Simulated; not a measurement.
Program: an electronic-structure code. Geometries: PBE0-D4/def2-TZVP. ΔE: electronic, gas phase. CCSD(T)/CBS is the MP2 limit (def2-TZVPP, def2-QZVPP) plus CCSD(T) − MP2 in def2-TZVPP, frozen cores. This one scheme is used for every species. DFT in def2-TZVPP. For Ga outer-core shells are correlated without core-valence functions, which leaves a few kJ/mol of doubt a bond. Scalar relativity is left out up to krypton. Each species was taken in one conformer, which may not be the lowest. Close contacts that the SMILES don't draw, and that count in the energies: O···B 1.68 Å in `BCO`.

Consider the ligand exchange at a Ga–S bond: `[CH3][AlH][S][GaH2]` + `BCO` → `BC[O][GaH2]` + `[CH3][AlH][SH]`.

```csv
level,ΔE (kJ/mol),difference from CCSD(T)/CBS
LDA (SPW92),51.8,10.6
BLYP-D4,25.6,-15.6
r2SCAN0-D4,43.5,2.3
BHLYP-D4,29.2,-12.0
B2PLYP,32.7,-8.5
RPA@PBE/def2-TZVPP,37.0,-4.2
CCSD/def2-SVP,33.9,-7.3
CCSD/def2-TZVPP,34.2,-7.0
SCS-MP2/def2-QZVPP,37.3,-3.9
CCSD/CBS(def2),36.2,-5.0
CCSD(T)/CBS,41.2,0
```

(1) What do rigid-rotor, harmonic-oscillator terms from PBE0-D4/def2-TZVP frequencies (298.15 K, 1 bar) make of the CCSD(T)/CBS value? (Best estimate.)

Largest T1 diagnostic among the species: 0.015.

Results:

(1) Computed: ΔZPE = -15.3 kJ/mol, ΔH = +27.0 kJ/mol, ΔS = 5 J/(mol·K), ΔG = +25.5 kJ/mol. Modes under 50 cm⁻¹ make the entropy rough.

At CCSD(T), def2-SVP lies −3.3 kJ/mol from the extrapolated value and def2-TZVPP −2.0 kJ/mol. Leaving LDA and LC-ωPBE aside and taking each functional with its dispersion term where it has one, the values, not all of them listed here, spread over 22.2 kJ/mol, from BLYP-D4 to HSE06-D4. LDA lies +6.3 kJ/mol from PBE without D4.

CCSD(T)/CBS has its own doubt, a few kJ/mol and more with outer-core shells, so smaller differences from it don't rank the levels.

Wall times of runs on species here (8 to 10 atoms): BLYP-D4/def2-TZVPP single point (4 runs), 1.2 to 3.1 s each; BHLYP-D4/def2-TZVPP single point (4 runs), 1.7 to 3.7 s each; r2SCAN0-D4/def2-TZVPP single point (4 runs), 2.8 to 5.5 s each; MP2/def2-QZVPP single point (3 runs), 10 to 14 s each; PBE0-D4/def2-TZVP relaxation (4 runs), 16 to 98 s each; PBE0-D4/def2-TZVP vibrational analysis (4 runs), 49 s to 2.4 min each. They ran on 2 to 4 threads of various AMD EPYC, Arm Neoverse and Intel Xeon processors (where recorded). Some hosts were shared with other jobs. The program was a development build.
